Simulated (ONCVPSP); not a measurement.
# Pa (Z = 91): excitation energies, all-electron against ONCV

| Property | Result |
| --- | --- |
| Element | Pa |
| Generator | ONCVPSP 4.0.1 |
| Type | optimised norm-conserving Vanderbilt (ONCV) |
| Functional | Wu-Cohen |
| Relativity | scalar-relativistic |
| Frozen core | [Xe] 4f14 5d10 |
| Valence charge | 13 |
| Reference configuration | 5f1.5 6s2 6p6 6d1.5 7s2 |
| Partial waves | 6s+7s: rc 2.70 bohr, ncon 4, nbas 8, qcut 4.5 1/bohr, 3 projectors, debl 1.6 Ha; 6p: rc 1.95 bohr, ncon 4, nbas 8, qcut 3.4 1/bohr, 2 projectors, debl 3.1 Ha; 6d: rc 4.00 bohr, ncon 3, nbas 7, qcut 4.6 1/bohr, 2 projectors, debl 3.1 Ha; 5f: rc 2.05 bohr, ncon 5, nbas 10, qcut 9 1/bohr, 2 projectors, debl 1.7 Ha |
| Local potential | polynomial inside 1.30 bohr (lpopt 5, dvloc0 4 Ha) |
| Core correction | Teter function fitted to the true core (icmod 2), fcfact 0.35 |

Energies are relative to the spin-unpolarised reference configuration 5f1.5 6s2 6p6 6d1.5 7s2; without spin polarisation the order of configurations can differ from experiment.

Give the all-electron excitation energy and the error of the potential for: 5f2 6s2 6p6 6d1 7s2; 5f2 6s2 6p6 6d1 7s1; 5f2 6s2 6p6 6d1 7s0; 5f3 6s2 6p6 6d0 7s1.

| valence configuration | charge | ΔE all-electron (eV) | error AE − PS (meV) |
| --- | --- | --- | --- |
| 5f2 6s2 6p6 6d1 7s2 | 0 | -0.240 | -23 |
| 5f2 6s2 6p6 6d1 7s1 | +1 | 6.387 | -18 |
| 5f2 6s2 6p6 6d1 7s0 | +2 | 18.152 | -16 |
| 5f3 6s2 6p6 6d0 7s1 | +1 | 6.740 | -45 |

Levels in the configuration 5f2 6s2 6p6 6d1 7s0:

```json
{"level": "5f", "all-electron (eV)": "-15.083", "pseudo (eV)": "-15.134"}
{"level": "6s", "all-electron (eV)": "-58.588", "pseudo (eV)": "-58.503"}
{"level": "6p", "all-electron (eV)": "-35.221", "pseudo (eV)": "-35.214"}
{"level": "6d", "all-electron (eV)": "-13.961", "pseudo (eV)": "-13.965"}
```

Note: no bound ghost flagged; GHOST(+) flagged for s at 18.5 eV, p at 100.6 eV, d at 119.5 eV.

The ONCVPSP run behind this took 11 s (wall time) on one thread (processor not recorded).
